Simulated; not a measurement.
Reaction (isomerisation): `N=[C]1[CH2][GeH2]1` → `[GeH3][CH]1C=N1`

Gas-phase electronic energies from the program, PBE0-D4/def2-TZVP geometries. CCSD(T)/CBS adds triple-zeta CCSD(T) − MP2 to the extrapolated MP2 energy (def2 sets, frozen cores). Functionals use def2-TZVPP. For Ge outer-core shells are correlated without core-valence functions, which leaves a few kJ/mol of doubt a bond. Scalar relativity is left out up to krypton. Each species was taken in one conformer, which may not be the lowest.

CCSD(T)/CBS gives +5.8 kcal/mol.

(1) Another level gave +11.3 kcal/mol. Which?
A. LDA (SPW92)/def2-TZVPP
B. LC-ωPBE/def2-TZVPP
C. PBE0-D4/def2-TZVPP
D. CCSD(T)/def2-TZVPP

(2) What do rigid-rotor, harmonic-oscillator terms from PBE0-D4/def2-TZVP frequencies (298.15 K, 1 bar) make of the CCSD(T)/CBS value? (An estimate is asked.)

Largest T1 diagnostic among the species: 0.013.

## Answers

(1) A. LDA (SPW92) 11.3, CCSD(T)/def2-TZVPP 4.5, LC-ωPBE 3.4, PBE0-D4 7.1 kcal/mol.

(2) Computed: ΔZPE = -1.6 kcal/mol, ΔH = +4.3 kcal/mol, ΔS = 6 J/(mol·K), ΔG = +3.9 kcal/mol.

From BLYP to BHLYP (50 % exact exchange), in def2-TZVPP and without D4, ΔE moves by −2.0 kcal/mol. In def2-TZVPP, CCSD(T) changes the Hartree–Fock value by +3.6 kcal/mol (the triples alone add +0.5 kcal/mol) and MP2 changes it by +3.0 kcal/mol.

CCSD(T)/CBS has its own doubt, a few kJ/mol and more with outer-core shells, so smaller differences from it don't rank the levels.

Wall times of runs on species here (9 atoms): LC-wPBE/def2-TZVPP single point (2 runs), 2.9 to 3.6 s each; PBE0-D4/def2-TZVPP single point (2 runs), 3.2 to 3.9 s each; PBE0-D4/def2-TZVP relaxation (2 runs), 26 to 54 s each; CCSD(T)/def2-TZVPP single point (2 runs), 1.9 to 2.6 min each; PBE0-D4/def2-TZVP vibrational analysis (2 runs), 2.4 to 3 min each. They ran on 2 threads of AMD EPYC 7B13 or Arm Neoverse V1. The hosts were shared with other jobs. The program was a development build.
